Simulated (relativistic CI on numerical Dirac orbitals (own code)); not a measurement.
**Level scheme of Hs53+**

Calculated at this level of theory: Dirac-Coulomb-Breit CI, KLI orbitals optimised for each configuration, model QED, unscaled Slater integrals (own radial code, finite nucleus).

Configuration list (outside the closed core [Ar] 3d10): 4s2.4p6.4d10.4f9, 4s2.4p6.4d9.4f10, 4s2.4p6.4d8.4f11, 4s2.4p6.4d10.4f8.5s, 4s2.4p5.4d10.4f10, 4s2.4p6.4d10.4f7.5s2, 4s2.4p6.4d10.4f8.5p, 4s2.4p6.4d10.4f8.5d, 4s.4p6.4d10.4f10, 4p6.4d10.4f11, 4s.4p5.4d10.4f11, 4p6.4d10.4f9.5s2. Levels of other configurations are missing.

The lowest level is 4s2.4p6.4d10.4f9 4I°_15/2, with 39 % of that term; Hund's rules for 4s2.4p6.4d10.4f9 give 6H° with J = 15/2, of which the calculation keeps J, while another term leads.

| No. | Configuration | Term | J | E (cm⁻¹) | % | jj configuration (%) |
| --- | --- | --- | --- | --- | --- | --- |
| 1 | 4s2.4p6.4d10.4f9 | 4I° | 15/2 | 0 | 39 | 4f7/2^3 (96) |
| 2 | 4s2.4p6.4d10.4f9 | 4F° | 9/2 | 39007 | 34 | 4f7/2^3 (97) |
| 3 | 4s2.4p6.4d10.4f9 | 4G° | 11/2 | 56093 | 39 | 4f7/2^3 (94) |
| 4 | 4s2.4p6.4d10.4f9 | 2P° | 3/2 | 72079 | 28 | 4f7/2^3 (97) |
| 5 | 4s2.4p6.4d10.4f9 | 2D° | 5/2 | 125279 | 29 | 4f7/2^3 (93) |
| 6 | 4s2.4p6.4d10.4f9 | 2F° | 7/2 | 149609 | 31 | 4f7/2^3 (87) |
| 7 | 4s2.4p6.4d10.4f9 | 6H° | 13/2 | 237939 | 52 | 4f5/2^5 4f7/2^4 (96) |
| 8 | 4s2.4p6.4d10.4f9 | 6H° | 15/2 | 248514 | 41 | 4f5/2^5 4f7/2^4 (95) |
| 9 | 4s2.4p6.4d10.4f9 | 6F° | 11/2 | 266455 | 38 | 4f5/2^5 4f7/2^4 (95) |
| 10 | 4s2.4p6.4d10.4f9 | 4F° | 7/2 | 271495 | 34 | 4f5/2^5 4f7/2^4 (97) |
| 11 | 4s2.4p6.4d10.4f9 | 6F° | 9/2 | 276443 | 26 | 4f5/2^5 4f7/2^4 (95) |
| 12 | 4s2.4p6.4d10.4f9 | 4K° | 17/2 | 284644 | 46 | 4f5/2^5 4f7/2^4 (100) |
| 13 | 4s2.4p6.4d10.4f9 | 4M° | 21/2 | 292528 | 53 | 4f5/2^5 4f7/2^4 (98) |
| 14 | 4s2.4p6.4d10.4f9 | 4D° | 1/2 | 293228 | 53 | 4f5/2^5 4f7/2^4 (98) |
| 15 | 4s2.4p6.4d10.4f9 | 4L° | 19/2 | 294858 | 48 | 4f5/2^5 4f7/2^4 (99) |
| 16 | 4s2.4p6.4d10.4f9 | 4D° | 5/2 | 300400 | 43 | 4f5/2^5 4f7/2^4 (96) |
| 17 | 4s2.4p6.4d10.4f9 | 4H° | 13/2 | 319506 | 33 | 4f5/2^5 4f7/2^4 (98) |
| 18 | 4s2.4p6.4d10.4f9 | 2I° | 11/2 | 323836 | 25 | 4f5/2^5 4f7/2^4 (93) |
| 19 | 4s2.4p6.4d10.4f9 | 2H° | 9/2 | 326559 | 26 | 4f5/2^5 4f7/2^4 (94) |
| 20 | 4s2.4p6.4d10.4f9 | 4G° | 5/2 | 334058 | 26 | 4f5/2^5 4f7/2^4 (93) |
| 21 | 4s2.4p6.4d10.4f9 | 4P° | 3/2 | 338684 | 31 | 4f5/2^5 4f7/2^4 (98) |
| 22 | 4s2.4p6.4d10.4f9 | 2K° | 15/2 | 341392 | 43 | 4f5/2^5 4f7/2^4 (98) |
| 23 | 4s2.4p6.4d10.4f9 | 2F° | 7/2 | 349316 | 32 | 4f5/2^5 4f7/2^4 (91) |
| 24 | 4s2.4p6.4d10.4f9 | 2H° | 9/2 | 349703 | 37 | 4f5/2^5 4f7/2^4 (98) |
| 25 | 4s2.4p6.4d10.4f9 | 2D° | 3/2 | 357763 | 38 | 4f5/2^5 4f7/2^4 (96) |
| 26 | 4s2.4p6.4d10.4f9 | 2F° | 5/2 | 359366 | 34 | 4f5/2^5 4f7/2^4 (97) |
| 27 | 4s2.4p6.4d10.4f9 | 4G° | 7/2 | 366719 | 27 | 4f5/2^5 4f7/2^4 (94) |
| 28 | 4s2.4p6.4d10.4f9 | 2H° | 11/2 | 371500 | 36 | 4f5/2^5 4f7/2^4 (93) |
| 29 | 4s2.4p6.4d10.4f9 | 2I° | 13/2 | 378900 | 42 | 4f5/2^5 4f7/2^4 (97) |
| 30 | 4s2.4p6.4d10.4f9 | 2L° | 17/2 | 409934 | 44 | 4f5/2^5 4f7/2^4 (92) |
| 31 | 4s2.4p6.4d10.4f9 | 2G° | 7/2 | 419008 | 27 | 4f5/2^5 4f7/2^4 (85) |
| 32 | 4s2.4p6.4d10.4f9 | 2H° | 11/2 | 422438 | 32 | 4f5/2^5 4f7/2^4 (91) |
| 33 | 4s2.4p6.4d10.4f9 | 2I° | 13/2 | 426284 | 28 | 4f5/2^5 4f7/2^4 (93) |
| 34 | 4s2.4p6.4d10.4f9 | 4G° | 9/2 | 432207 | 39 | 4f5/2^5 4f7/2^4 (94) |
| 35 | 4s2.4p6.4d10.4f9 | 2K° | 15/2 | 444856 | 39 | 4f5/2^5 4f7/2^4 (93) |
| 36 | 4s2.4p6.4d10.4f9 | 2H° | 9/2 | 448867 | 39 | 4f5/2^5 4f7/2^4 (92) |
| 37 | 4s2.4p6.4d10.4f9 | 4F° | 7/2 | 453121 | 29 | 4f5/2^5 4f7/2^4 (90) |
| 38 | 4s2.4p6.4d10.4f9 | 4D° | 5/2 | 454231 | 33 | 4f5/2^5 4f7/2^4 (89) |
| 39 | 4s2.4p6.4d10.4f9 | 4P° | 3/2 | 458483 | 25 | 4f5/2^5 4f7/2^4 (96) |
| 40 | 4s2.4p6.4d10.4f9 | 2F° | 5/2 | 461790 | 35 | 4f5/2^5 4f7/2^4 (86) |
| 41 | 4s2.4p6.4d10.4f9 | 2I° | 11/2 | 480012 | 32 | 4f5/2^5 4f7/2^4 (89) |
| 42 | 4s2.4p6.4d10.4f9 | 2I° | 13/2 | 493921 | 45 | 4f5/2^5 4f7/2^4 (96) |
| 43 | 4s2.4p6.4d10.4f9 | 2D° | 3/2 | 493935 | 20 | 4f5/2^5 4f7/2^4 (83) |
| 44 | 4s2.4p6.4d10.4f9 | 6H° | 11/2 | 499139 | 51 | 4f5/2^4 4f7/2^5 (92) |
| 45 | 4s2.4p6.4d10.4f9 | 2P° | 1/2 | 512961 | 54 | 4f5/2^5 4f7/2^4 (91) |
| 46 | 4s2.4p6.4d10.4f9 | 6F° | 9/2 | 513371 | 35 | 4f5/2^4 4f7/2^5 (92) |
| 47 | 4s2.4p6.4d10.4f9 | 4M° | 15/2 | 520467 | 25 | 4f5/2^4 4f7/2^5 (96) |
| 48 | 4s2.4p6.4d10.4f9 | 2G° | 7/2 | 523224 | 32 | 4f5/2^4 4f7/2^5 (50) |
| 49 | 4s2.4p6.4d10.4f9 | 6H° | 13/2 | 528248 | 33 | 4f5/2^4 4f7/2^5 (92) |
| 50 | 4s2.4p6.4d10.4f9 | 2F° | 7/2 | 529517 | 26 | 4f5/2^4 4f7/2^5 (58) |
| 51 | 4s2.4p6.4d10.4f9 | 2H° | 9/2 | 533615 | 45 | 4f5/2^5 4f7/2^4 (88) |
| 52 | 4s2.4p6.4d10.4f9 | 4F° | 5/2 | 534452 | 28 | 4f5/2^4 4f7/2^5 (93) |
| 53 | 4s2.4p6.4d10.4f9 | 6F° | 3/2 | 539580 | 44 | 4f5/2^4 4f7/2^5 (90) |
| 54 | 4s2.4p6.4d10.4f9 | 4K° | 17/2 | 541495 | 43 | 4f5/2^4 4f7/2^5 (100) |
| 55 | 4s2.4p6.4d10.4f9 | 4M° | 19/2 | 544929 | 70 | 4f5/2^4 4f7/2^5 (99) |
| 56 | 4s2.4p6.4d10.4f9 | 4P° | 1/2 | 560294 | 71 | 4f5/2^4 4f7/2^5 (96) |
| 57 | 4s2.4p6.4d10.4f9 | 6P° | 7/2 | 567555 | 31 | 4f5/2^4 4f7/2^5 (93) |
| 58 | 4s2.4p6.4d10.4f9 | 4K° | 15/2 | 567755 | 43 | 4f5/2^4 4f7/2^5 (97) |
| 59 | 4s2.4p6.4d10.4f9 | 6P° | 5/2 | 568781 | 25 | 4f5/2^4 4f7/2^5 (91) |
| 60 | 4s2.4p6.4d10.4f9 | 2O° | 21/2 | 569030 | 42 | 4f5/2^4 4f7/2^5 (98) |
| 61 | 4s2.4p6.4d10.4f9 | 6F° | 11/2 | 569657 | 23 | 4f5/2^4 4f7/2^5 (91) |
| 62 | 4s2.4p6.4d10.4f9 | 4L° | 19/2 | 572654 | 34 | 4f5/2^4 4f7/2^5 (99) |
| 63 | 4s2.4p6.4d10.4f9 | 4I° | 9/2 | 574498 | 29 | 4f5/2^4 4f7/2^5 (94) |
| 64 | 4s2.4p6.4d10.4f9 | 4I° | 13/2 | 575959 | 25 | 4f5/2^4 4f7/2^5 (97) |
| 65 | 4s2.4p6.4d10.4f9 | 6P° | 3/2 | 589553 | 42 | 4f5/2^4 4f7/2^5 (98) |
| 66 | 4s2.4p6.4d10.4f9 | 4G° | 11/2 | 591151 | 25 | 4f5/2^4 4f7/2^5 (95) |
| 67 | 4s2.4p6.4d10.4f9 | 2L° | 17/2 | 591832 | 44 | 4f5/2^4 4f7/2^5 (96) |
| 68 | 4s2.4p6.4d10.4f9 | 4G° | 5/2 | 592983 | 41 | 4f5/2^4 4f7/2^5 (89) |
| 69 | 4s2.4p6.4d10.4f9 | 4H° | 7/2 | 596248 | 37 | 4f5/2^4 4f7/2^5 (93) |
| 70 | 4s2.4p6.4d10.4f9 | 4F° | 9/2 | 597174 | 31 | 4f5/2^4 4f7/2^5 (95) |

Energies count from the lowest computed level; ° marks odd parity. Filled j subshells are mostly left out of the jj labels.

The mean weight of the leading LS term, summed over parents, in these 70 levels is 37 %, and that of the leading jj configuration (from the same eigenvectors) 93 %, so jj coupling describes them better and the LS labels are nominal.

At this charge energies of transitions that change n are usually good to better than 1 %, and those within a shell (Δn = 0) to a few per cent.

LS names give the leading component of a level, which can be under half, so a name can repeat, a term be missing and a line seem to break the LS rules.

Time and hardware: the run behind this needed 10 s (wall time) on one thread (processor not recorded).
